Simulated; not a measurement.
Species: the thulium ion Tm27+. Configuration: [Kr] 4d6.

Calculated with a radial shooting solver on a logarithmic mesh with Libxc functionals: scalar-relativistic Kohn-Sham, BLYP, spin-unpolarised, spherical densities, point nucleus.

Energy parts (eV):
| part | energy |
|---|---|
| total | -359826.34 |
| kinetic | 392042.85 |
| electron-nucleus | -843593.41 |
| Hartree | 98517.42 |
| exchange-correlation | -6793.20 |

Orbitals (lengths in bohr, moments of r in powers of bohr):
| orbital | occ. | eigenvalue (eV) | <1/r> |
|---|---|---|---|
| 1s | 2 | -60226.27 | 79.11 |
| 2s | 2 | -10937.34 | 18.43 |
| 2p | 6 | -9765.345 | 16.97 |
| 3s | 2 | -3170.940 | 6.837 |
| 3p | 6 | -2815.884 | 6.380 |
| 3d | 10 | -2381.353 | 6.043 |
| 4s | 2 | -1278.934 | 3.124 |
| 4p | 6 | -1152.066 | 2.920 |
| 4d | 6 | -987.7941 | 2.711 |

The highest occupied level is 4d at -987.79 eV. Summed over all electrons, <r^2> = 4.644 bohr^2, which gives a Langevin (diamagnetic) susceptibility term of -3.68 x 10^-6 cm^3/mol. The density falls to 0.001 e/bohr^3 at r = 1.29 bohr.

Run time: the run behind this took 0.14 s of wall time on one thread (processor not recorded).
